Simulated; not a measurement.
Coupled-cluster diagnostics for SiMe2(OiPr)2 (C₈H₂₀O₂Si).

Geometry of the singlet (r2SCAN-D4/def2-SVP):

```xyz
31

Si    0.982    0.314    0.240
C     2.583   -0.267   -0.524
H     3.314    0.559   -0.534
H     2.431   -0.587   -1.567
H     3.035   -1.104    0.033
C     1.217    0.820    2.023
H     1.874    1.703    2.093
H     1.669    0.013    2.623
H     0.252    1.083    2.485
O    -0.212   -0.853    0.122
C    -0.067   -2.262    0.010
C    -1.374   -2.817   -0.532
C     0.303   -2.867    1.358
H     0.742   -2.490   -0.715
H    -2.194   -2.597    0.169
H    -1.313   -3.907   -0.674
H    -1.615   -2.349   -1.499
H     1.268   -2.475    1.718
H    -0.467   -2.617    2.106
H     0.387   -3.963    1.294
O     0.448    1.618   -0.644
C    -0.890    1.907   -1.043
C    -0.834    3.115   -1.961
C    -1.783    2.136    0.170
H    -1.286    1.038   -1.606
H    -0.442    3.988   -1.414
H    -1.834    3.363   -2.350
H    -0.165    2.917   -2.812
H    -1.840    1.223    0.784
H    -1.384    2.957    0.788
H    -2.807    2.399   -0.140
```

Correlated methods freeze 15 core orbitals.

Question: Estimate the CCSD(T) correlation energy, the shares of MP2 and (T), T1 and the reference's ⟨S²⟩ for: charge 0, singlet, own geometry in def2-SVP; and the rough time on 2 threads of AMD EPYC 7R13 on a shared host and a share (18 GiB) of an NVIDIA H100 80GB HBM3.

Answer: 
```csv
state,basis,correlation (eV),MP2 share (%),(T) share (%),T1,⟨S²⟩ (pure),wall time
"charge 0, singlet, own geometry",def2-SVP,-48.850,90.1,2.8,0.010,0.00 (0.00),16 s
```
Customary marks for T1 are 0.02 (closed shells), 0.045 (open shells) and about 0.05 (3d metals). T1 stays under 0.02 throughout.
